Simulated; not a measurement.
Calculated with an electronic-structure code (gas phase, PBE0-D4/def2-TZVP geometries, no zero-point term in ΔE). CBS: MP2 limit from def2 TZ/QZ plus the TZ coupled-cluster correction, frozen cores. Functionals use def2-TZVPP. For Br outer-core shells are correlated without core-valence functions, which leaves a few kJ/mol of doubt a bond. Scalar relativity is left out up to krypton. Each species was taken in one conformer, which may not be the lowest.

Consider the redistribution: `[AlH2][O][SiH2]Br` + `C[O][Al]([SH])[SH]` → `[AlH2][O][SiH2]S` + `C[O][Al]([SH])[Br]`.

Is it downhill or uphill in electronic energy at CCSD(T)/CBS, and by how much? (An estimate is asked.)

The program gave: Downhill: ΔE = -3.3 kcal/mol.

What do these levels give: ωB97M-V, PBE, HF/def2-TZVPP, HF/def2-QZVPP, HF/CBS(def2), CCSD/CBS(def2)? (An estimate is asked.)

The program gave: ωB97M-V -3.5, PBE -3.4, HF/def2-TZVPP -3.1, HF/def2-QZVPP -3.1, HF/CBS(def2) -3.1, CCSD/CBS(def2) -3.2 kcal/mol.

Largest T1 diagnostic among the species: 0.012.

Wall times of runs on species here: PBE0-D4/def2-TZVP vibrational analysis (2 runs), 2.3 min each. They ran on 2 to 4 threads of Arm Neoverse V2 (where recorded). Some shared hosts; development build.
